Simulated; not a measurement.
CH3FTe (`FC[TeH]`). Charge 0, multiplicity 1. Te takes the def2 core potential.

Z-matrix (Å, degrees):
```
C
Te 1 2.145
F 1 1.369 2 113.1
H 1 1.089 2 108.4 3 121.2
H 1 1.091 2 106.4 3 -119.8
H 2 1.657 1 93.1 3 -81.4
```

(1) What are the harmonic wavenumbers in cm⁻¹ at PBE0-D4/def2-TZVP (finite differences of forces, unscaled)? (Estimate.)

(2) Is this a minimum?

(3) Give the ideal-gas thermochemistry at 298.15 K and 1 bar (rigid rotor, harmonic oscillator; point group C1, symmetry number 1).

(4) And at 400, 500, 600, 800 and 1000 K?

(5) Rotational constants (cm⁻¹)?

## Answers

(1) The calculation gave: 194, 266, 542, 611, 870, 1070, 1252, 1289, 1464, 2157, 3085, 3160.

(2) Yes, all 12 modes are real.

(3) Zero-point energy 95.5 kJ/mol; H(298) − E = 109.3 kJ/mol; entropy 297.0 J/(mol·K), of which translation 172.3, rotation 103.4, vibration 21.4; G(298) − E = 20.8 kJ/mol.

(4) 
```json
{"T (K)": "400", "H − E (kJ/mol)": "116.2", "S (J/mol/K)": "316.8", "G − E (kJ/mol)": "-10.5"}
{"T (K)": "500", "H − E (kJ/mol)": "123.9", "S (J/mol/K)": "333.9", "G − E (kJ/mol)": "-43.1"}
{"T (K)": "600", "H − E (kJ/mol)": "132.3", "S (J/mol/K)": "349.3", "G − E (kJ/mol)": "-77.3"}
{"T (K)": "800", "H − E (kJ/mol)": "151.0", "S (J/mol/K)": "376.0", "G − E (kJ/mol)": "-149.9"}
{"T (K)": "1000", "H − E (kJ/mol)": "171.4", "S (J/mol/K)": "398.8", "G − E (kJ/mol)": "-227.4"}
```

(5) 1.094, 0.09184, 0.08852.

Wall-clock times of runs on this molecule (6 atoms): PBE0-D4/def2-TZVP relaxation, 10 s; PBE0-D4/def2-TZVP vibrational analysis, 39 s. They ran on 2 threads of Intel Xeon Platinum 8488C. The hosts were shared, so the times are rough. The program was a development build.
